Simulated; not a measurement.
Program: an electronic-structure code.

The input (input.yaml):

```yaml
crystal:
  lattice:
    - [7.53, 0.0, 0.0]
    - [-3.765, 6.521171, 0.0]
    - [0.0, 0.0, 11.0]
  atoms:
    - { symbol: B, position: [-0.00142108, -0.00339283, 0.08576521] }
    - { symbol: "N", position: [0.2206634, 0.10765034, 0.08627396] }
    - { symbol: B, position: [0.00038541, 0.32792681, 0.09486102] }
    - { symbol: "N", position: [0.22121322, 0.44117498, 0.08642686] }
    - { symbol: B, position: [0.00038748, 0.66709844, 0.09481689] }
    - { symbol: "N", position: [0.22121089, 0.77467032, 0.08639295] }
    - { symbol: B, position: [0.33170549, -0.0033947, 0.08576889] }
    - { symbol: "N", position: [0.5536399, 0.10709749, 0.0864383] }
    - { symbol: B, position: [0.33170599, 0.32973508, 0.08577867] }
    - { symbol: "N", position: [0.55363961, 0.44117601, 0.08641858] }
    - { symbol: B, position: [0.33209108, 0.6633623, 0.08578677] }
    - { symbol: "N", position: [0.55399538, 0.77431694, 0.0838422] }
    - { symbol: B, position: [0.66494749, -0.003783, 0.08581215] }
    - { symbol: "N", position: [0.88713609, 0.10709787, 0.08644307] }
    - { symbol: B, position: [0.66121166, 0.32792337, 0.09485875] }
    - { symbol: "N", position: [0.88732956, 0.4409859, 0.10285433] }
    - { symbol: B, position: [0.66494699, 0.66336498, 0.08579444] }
    - { symbol: "N", position: [0.88713794, 0.77467199, 0.08638943] }
    - { symbol: Si, position: [0.8873854, 0.44086651, 0.30200493], spin: 0.41 }
magnetization:
  spin_polarized: true
basis:
  ecutwfc: 420.0
kpoints:
  mp_grid: { grid: [2, 2, 1] }
hamiltonian:
  xc: pbe
scf:
  occupations: { method: gaussian, width: 0.02 }
  lower_state_search: "off"
  max_iter: 90
neb:
  images: 3
  f_tol: 0.4
  max_iterations: 8
  order_check: false
  final_atoms:
    - { symbol: B, position_ang: [3.505e-05, 7.01e-05, 0.08326605] }
    - { symbol: "N", position_ang: [0.2229455, 0.11061415, 0.08910926] }
    - { symbol: B, position_ang: [-0.00058134, 0.3311177, 0.09821594] }
    - { symbol: "N", position_ang: [0.22121326, 0.44242651, 0.09522929] }
    - { symbol: B, position_ang: [-0.00041527, 0.66761022, 0.08919003] }
    - { symbol: "N", position_ang: [0.22015042, 0.77424408, 0.08100924] }
    - { symbol: B, position_ang: [0.33227407, -0.00368188, 0.07989796] }
    - { symbol: "N", position_ang: [0.55125398, 0.10250796, 0.0760895] }
    - { symbol: B, position_ang: [0.33169904, 0.3311177, 0.09821594] }
    - { symbol: "N", position_ang: [0.55718191, 0.44584994, 0.10732166] }
    - { symbol: B, position_ang: [0.33233629, 0.66467257, 0.08635216] }
    - { symbol: "N", position_ang: [0.55409366, 0.77424408, 0.08100924] }
    - { symbol: B, position_ang: [0.66404405, -0.00368188, 0.07989796] }
    - { symbol: "N", position_ang: [0.88766865, 0.11061415, 0.08910926] }
    - { symbol: B, position_ang: [0.6579956, 0.31599119, 0.11520975] }
    - { symbol: "N", position_ang: [0.88866803, 0.44584994, 0.10732166] }
    - { symbol: B, position_ang: [0.66802549, 0.66761022, 0.08919003] }
    - { symbol: "N", position_ang: [0.88980774, 0.77961548, 0.07634785] }
    - { symbol: Si, position_ang: [0.72530774, 0.45061549, 0.28165357] }
```

Command:

```bash
$ dft run input.yaml --threads 2 --pin off --max-ram 5120MiB --backend cpu --events-out ev --progress --plain --runs-dir out
```

What happens when this is run?

The program refused the input.

```
Error: 19 input errors — fix all and re-run
  1. invalid value for `neb.final_atoms`: atom 0 takes position alone, and under basis.gaussian position_ang alone
  2. invalid value for `neb.final_atoms`: atom 1 takes position alone, and under basis.gaussian position_ang alone
  3. invalid value for `neb.final_atoms`: atom 2 takes position alone, and under basis.gaussian position_ang alone
  4. invalid value for `neb.final_atoms`: atom 3 takes position alone, and under basis.gaussian position_ang alone
  5. invalid value for `neb.final_atoms`: atom 4 takes position alone, and under basis.gaussian position_ang alone
  6. invalid value for `neb.final_atoms`: atom 5 takes position alone, and under basis.gaussian position_ang alone
  7. invalid value for `neb.final_atoms`: atom 6 takes position alone, and under basis.gaussian position_ang alone
[...]
 17. invalid value for `neb.final_atoms`: atom 16 takes position alone, and under basis.gaussian position_ang alone
 18. invalid value for `neb.final_atoms`: atom 17 takes position alone, and under basis.gaussian position_ang alone
 19. invalid value for `neb.final_atoms`: atom 18 takes position alone, and under basis.gaussian position_ang alone
```

The PBE path search behind this (19 atoms in its input) lasted 0.03 s of wall time on 2 threads of Intel Xeon Platinum 8175M (Skylake/Cascade Lake). The host was shared, so the time is rough. The program was a development build.
